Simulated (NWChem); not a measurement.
```
            SMILES    formula       geometry optimised at
-  ---------------  ---------  --------------------------
A  C(O[SiH](F)F)=O  CH2F2O2Si               PBE0/def2-SVP
B         C(#C)CCO      C4H6O  B3LYP/6-31G* (spherical d)
C         C1=CCOC1      C4H6O  B3LYP/6-31G* (spherical d)
D         O1CCC1=C      C4H6O  B3LYP/6-31G* (spherical d)
```

Q: Rank by dipole moment, lowest first, as NWChem gives it at PBE0/def2-TZVP. Flexible species stand in one conformer each, which need not be the lowest.

A: C (1.61 D), B (1.95 D), D (2.23 D), A (2.96 D)
